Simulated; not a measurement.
Exchange energies: the exact (Fock) value of the Kohn-Sham orbitals and density-functional approximations, as 100 (|E| - |E exact|)/|E exact|, negative where the magnitude is too small. Species: Sn3+ [Kr] 4d10 5s1; Ca [Ar] 4s2; Zn28+ [He]; F2+ [He] 2s2 2p3; Cd [Kr] 4d10 5s2. All-electron calculation, non-relativistic Kohn-Sham, r2SCAN, spin-polarised, spherical densities, point nucleus; meta-GGA in the generalised Kohn-Sham scheme. Program: a radial shooting solver on a logarithmic mesh with Libxc functionals. Every spin shell is full or empty, so the densities are truly spherical. Functionals are evaluated on that one density, not self-consistently.

| functional | Sn3+ | Ca | Zn28+ | F2+ | Cd |
|---|---|---|---|---|---|
| exact (hartree) | -158.092 | -35.2047 | -18.5239 | -9.20203 | -148.830 |
| LDA | -4.90 | -7.39 | -14.21 | -10.29 | -4.91 |
| PBEsol | -2.30 | -3.28 | -6.30 | -4.44 | -2.28 |
| revPBE | -0.32 | -0.17 | -0.58 | -0.11 | -0.26 |
| RPBE | -0.26 | -0.04 | -0.37 | +0.12 | -0.20 |
| WC | -0.90 | -1.45 | -4.00 | -2.39 | -0.85 |
| AM05 | -4.56 | -6.56 | -11.00 | -8.50 | -4.57 |
| SOGGA | -2.32 | -3.31 | -6.52 | -4.53 | -2.29 |
| revTPSS | -0.94 | -0.57 | +0.02 | -0.20 | -0.89 |
| SCAN | +0.16 | +0.27 | +0.02 | +0.04 | +0.20 |
| TASK | -2.23 | -3.07 | +0.02 | -2.58 | -2.26 |
| MVS | +0.08 | -0.20 | +0.03 | -0.29 | +0.10 |

Cost: 5 timed runs behind this needed 0.05 to 0.21 s of wall time each (median 0.14 s), on one thread (processor not recorded).
